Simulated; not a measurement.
Reactions of CH$_{3}$FSSn, SMILES `C[S][Sn][F]`.

Isolated molecules relaxed with PBE0-D4/def2-TZVP; ΔE leaves out vibrations. CBS: MP2 limit from def2 TZ/QZ plus the TZ coupled-cluster correction, frozen cores. This one scheme is used for every species, atoms too. Functionals use def2-TZVPP. Open shells (•) are unrestricted, without spin–orbit coupling. Spin–orbit coupling would lower the free atoms: a little for C, F, S; strongly for Sn. Elements past krypton have def2 core potentials. For Br, Ge, I, Sn outer-core shells are correlated without core-valence functions, so the limit isn't a true one: a few kJ/mol of doubt a bond, and 10 to 20 or more in all where bonds break to atoms. Scalar relativity is left out up to krypton. One conformer a species, not always the lowest.

| reaction | PBE0-D4 (kJ/mol) | ωB97X-V (kJ/mol) | CCSD(T)/CBS(def2) (kJ/mol) |
| --- | --- | --- | --- |
| `C[S][Sn][F]` + `[OH][GeH2][I]` → `C[O][GeH2][I]` + `[F][Sn][SH]` | 51 | 44 | 50 |
| `C[S][Sn][F]` + NH₃ → `[NH2][Sn][F]` + CH₃SH | 62 | 49 | 55 |
| `C[S][Sn][F]` → C• + F• + 3 H• + S• + Sn• | 2397 | 2411 | 2415 |
| `C[S][Sn][F]` + H₂S → `[F][Sn][SH]` + CH₃SH | 0 | -2 | 1 |
| `C[S][Sn][F]` + H₂O → `C[S][Sn][OH]` + H–F | 46 | 49 | 43 |
| `C[S][Sn][F]` + `CCO[SiH3]` → `[F][Sn][O][SiH3]` + `CCSC` | -24 | -36 | -38 |
| `C[S][Sn][F]` + `O[SiH3]` → `[F][Sn][O][SiH3]` + CH₃SH | 16 | -1 | 4 |
| `C[S][Sn][F]` + CH₃OH → `C[O][Sn][S]C` + H–F | 55 | 60 | 48 |
| `C[S][Sn][F]` + HBr → `[F][Sn][Br]` + CH₃SH | -46 | -51 | -47 |
| `C[S][Sn][F]` + `N=CCN` → `C/N=C\CN` + `[F][Sn][SH]` | 25 | 23 | 26 |

Largest T1 diagnostic: 0.017, for `[NH2][Sn][F]`.

Wall-clock times of runs on species here (2 to 13 atoms): PBE0-D4/def2-TZVPP single point (21 runs), 0.15 to 9 s each; PBE0-D4/def2-TZVP vibrational analysis (18 runs), 0.8 s to 6.6 min each. They ran on 2 to 4 threads of various AMD EPYC, Arm Neoverse and Intel Xeon processors (where recorded). Some hosts were shared, so the times are rough. The program was a development build.
